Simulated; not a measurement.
Na (SMILES [Na]), doublet.

The program was given this input:
Input:
```yaml
crystal:
  periodic: [false, false, false]
  atoms:
    - {symbol: Na, position_ang: [0.00000000, 0.00000000, 0.00000000]}
basis:
  gaussian:
    orbitals: 6-311G__.json
hamiltonian:
  xc: lc_wpbe
magnetization: {spin_polarized: true, initial_magnetization: 1}
```
The basis file holds 6-311G** in the JSON format of the Basis Set Exchange.

### Question
Estimate the number of basis functions that the program with LC-WPBE/6-311G** returns for this input.

### Answer
27

### Question
Estimate the <S^2> that LC-WPBE/6-311G** returns for this input.

### Answer
0.750

### Question
Predict the total energy from LC-WPBE/6-311G**.

### Answer
-162.2026 Eh
